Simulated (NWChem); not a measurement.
System: InH4OF; SMILES of its parts O.[F][InH2]

Here is an NWChem input.

```
start job
memory heap 200 mb stack 900 mb global 1100 mb
geometry units angstroms noautoz
  In     0.212648     0.461393    -0.021915
  H      0.535203     1.042279    -1.611645
  H      0.560374     0.859034     1.625391
  F     -1.486250    -0.730461    -0.058801
  O      0.722284    -1.856081    -0.125097
  H     -0.296065    -1.831566    -0.116124
  H      0.967761    -2.224041     0.745615
end
basis spherical
  * library def2-tzvp
end
ecp
  In library def2-ecp
end
dft
  xc mn15-l
  iterations 150
  mulliken
end
task dft energy
```

All runs use the structure optimised with PBE-D3(BJ)/def2-SVP. def2 effective core potentials on In; no spin-orbit coupling.

Problem. What results follow from this input? (MN15-L/def2-TZVP with def2 effective core potentials on In.) Quantities: energy (Ha); highest occupied level (eV); orbital gap (eV); dipole (D).

Solution. 
- energy (Ha): -366.89
- highest occupied level (eV): -7.75
- orbital gap (eV): 6.33
- dipole (D): 2.49
